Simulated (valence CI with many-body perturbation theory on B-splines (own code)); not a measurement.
# Th25+: key properties

Computed by relativistic CI+MBPT: five valence electrons over a frozen Dirac-Fock core [Kr] 4d10 4f14, radial functions for each j: 9 s, 9 p, 8 d, 6 f, 3 g, 1 h, with the one-electron correlation potential Σ1, the two-electron term Σ2, the three-electron term Σ3, Breit, model QED; selected CI, second order for the rest (own B-spline code, finite nucleus).

No measured levels were compared; by estimate levels hold to about 250 cm⁻¹ or 0.2 % of their energy and the worst to 1 %, as in measured heavy ions of charge 2 to 7; those with d or f electrons hold less well. The list stops below the first excitations out of the core.

Levels are named by their leading jj configuration (3d3/2^4 stands for four electrons in 3d with j = 3/2), which in mixed levels can hold well under half, so a name can repeat and another be missing.

Rates and lifetimes use the calculated energies. Strong lines usually hold to 10 to 20 %, long lifetimes can be off by a factor of two.

(1) What is the ground level?

(2) Name the longest-lived excited levels whose lifetime is computed, and their main decay.

(3) Where does the other parity begin?

(4) Among levels below 130.80 eV, which E1 lines absorb most strongly from the ground level?

(5) What is the ionisation energy?

Answers

(1) (5s^2 5p1/2^2 5p3/2) J=3/2, composition 47 % 5s²5p³ ²P° + 26 % 5s²5p³ ²D° + 26 % 5s²5p³ ⁴S°, g = 1.364.

(2) (5s^2 5p1/2 5p3/2^2) J=5/2 at 57.79 eV lives 2.24 μs, mostly by M1 to (5s^2 5p1/2^2 5p3/2) J=3/2; (5s^2 5p1/2 5p3/2^2) J=1/2 at 61.79 eV lives 858 ns, mostly by M1 to (5s^2 5p1/2^2 5p3/2) J=3/2; (5s^2 5p1/2 5p3/2^2) J=3/2 at 54.64 eV lives 615 ns, mostly by M1 to (5s^2 5p1/2^2 5p3/2) J=3/2.

(3) At (5s^2 5p1/2^2 5d3/2) J=3/2, 97.13 eV.

(4) to (5s 5p1/2^2 5p3/2^2) J=3/2 at 9.809 nm, f = 0.447; to (5s 5p1/2^2 5p3/2^2) J=5/2 at 10.46 nm, f = 0.425; to (5s^2 5p1/2^2 5d5/2) J=5/2 at 11.31 nm, f = 0.232.

(5) 726.17 eV; NIST lists 750 ± 40 eV (theoretical).

Time and hardware: the run behind this took 2 min of wall time on one thread of Arm Neoverse V2. The host was shared with other jobs, which can slow a run.
